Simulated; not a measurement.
Input:

Input:
```yaml
crystal:
  periodic: [false, false, false]
  atoms:
    - {symbol: C, position_ang: [-2.37805958, 0.12344049, -0.29596244]}
    - {symbol: C, position_ang: [-1.01015187, 0.24465946, 0.38502061]}
    - {symbol: C, position_ang: [0.09658575, -0.26031063, -0.51771405]}
    - {symbol: S, position_ang: [1.72286772, -0.09110790, 0.20799352]}
    - {symbol: H, position_ang: [-2.58521674, -0.92109662, -0.55362749]}
    - {symbol: H, position_ang: [-3.19693647, 0.47468765, 0.34711559]}
    - {symbol: H, position_ang: [-2.38524333, 0.69140350, -1.23076968]}
    - {symbol: H, position_ang: [-0.83133231, 1.30130677, 0.62339138]}
    - {symbol: H, position_ang: [-1.10217967, -0.25536776, 1.38132669]}
    - {symbol: H, position_ang: [-0.03804079, -1.32593439, -0.74086579]}
    - {symbol: H, position_ang: [2.32282013, 0.84599116, -0.58253182]}
basis:
  gaussian:
    orbitals: STO-3G
hamiltonian:
  xc: {name: PBE0}
total_charge: -1
```

Question: Which total energy does the run end on?

Answer: -510.40040 Eh (PBE0/STO-3G). The basis has 31 functions.
